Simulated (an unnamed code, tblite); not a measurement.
Cost and result up the ladder for [OsCp(C5H4Cl)]+ (C₁₀H₉ClOs⁺) (21 atoms). Total charge 1; doublet. Geometry: PBE-D4/def2-SVP.

```csv
atom,x (Å),y (Å),z (Å)
Os1,0.0132,0.1388,0.1236
C2,-2.1015,0.1073,-0.5940
C3,-1.1999,-0.0447,-1.7141
C4,-0.3961,1.1512,-1.8294
C5,-0.7738,2.0249,-0.7598
C6,-1.8289,1.3787,0.0072
H7,-2.8547,-0.6183,-0.2629
H8,-1.1480,-0.9162,-2.3795
H9,0.3648,1.3518,-2.5935
H10,-0.3375,3.0121,-0.5577
H11,-2.3381,1.7923,0.8875
C12,1.4555,-0.1874,1.8066
Cl13,1.6536,1.0201,3.0003
C14,2.1655,-0.2231,0.5483
C15,1.6211,-1.3354,-0.1875
C16,0.5658,-1.9399,0.5987
C17,0.4379,-1.2131,1.8361
H18,3.0010,0.4241,0.2574
H19,1.9662,-1.6740,-1.1727
H20,-0.0289,-2.8171,0.3139
H21,-0.2371,-1.4320,2.6714
```

The unnamed code on 2 threads of AMD EPYC 7R13 on a shared host and a share (18 GiB) of an NVIDIA H100 80GB HBM3; xTB runs through tblite. Times are rough, summed over both states, and most runs start from the orbitals of an earlier one. RPA@PBE/def2-TZVP serves as the yardstick here, not as an exact answer. Differences are given only for rows in sets of like size (and for xTB, whose basis is part of the method), since another set adds its own error. The other state is a quartet at its own geometry.

In the def2 sets Os takes a core potential; there is no spin–orbit coupling. The xTB rows come from tblite. LC-ωPBE has ω = 0.4 bohr⁻¹. Correlated methods freeze 15 core orbitals; core or outer-core shells of Os are correlated, in sets that lack core-valence functions. The rows differ in basis, and correlated rows in double-zeta sets carry the largest basis error. In CCSD on the charge 1 doublet the largest single amplitude is 0.25, so its Hartree–Fock determinant may place the open shell otherwise than the density functionals do. Single mean-field runs in def2-TZVP are fitted with def2-universal-jkfit.

Second-order perturbation terms are unreliable where d shells bring near-degenerate states, and here MP2/def2-TZVP lies more than 0.4 eV from the median of the functionals without such a term.

Correlated methods converge slowly with the basis, most of all in double-zeta sets (MP2 moves by 0.27 eV from def2-SVP to def2-TZVP here).

xTB has no spin-polarisation term.

| level | functions | wall time | quartet − doublet (eV) | difference from RPA@PBE/def2-TZVP (eV) |
| --- | --- | --- | --- | --- |
| GFN1-xTB | 76 | – | 2.47 | 0.15 |
| GFN2-xTB | 67 | – | 1.32 | -1.00 |
| LDA (SPW92)/def2-TZVP | 441 | 17 s | 2.66 | 0.33 |
| PBE0-D4/def2-TZVP | 441 | 17 s | 2.28 | -0.04 |
| MP2/def2-TZVP | 441 | 18 s | 2.83 | 0.51 |
| PBE-D4/def2-TZVP | 441 | 18 s | 2.24 | -0.08 |
| r2SCAN-D4/def2-TZVP (with forces) | 441 | 24 s | 2.09 | -0.23 |
| RPA@PBE/def2-TZVP | 441 | 25 s | 2.32 | 0.00 |
| LC-ωPBE/def2-TZVP | 441 | 25 s | 2.47 | 0.15 |
| r2SCAN0-D4/def2-TZVP (with forces) | 441 | 27 s | 2.15 | -0.17 |
| CCSD(T)/def2-SVP | 235 | 1.8 min | 2.14 | – |
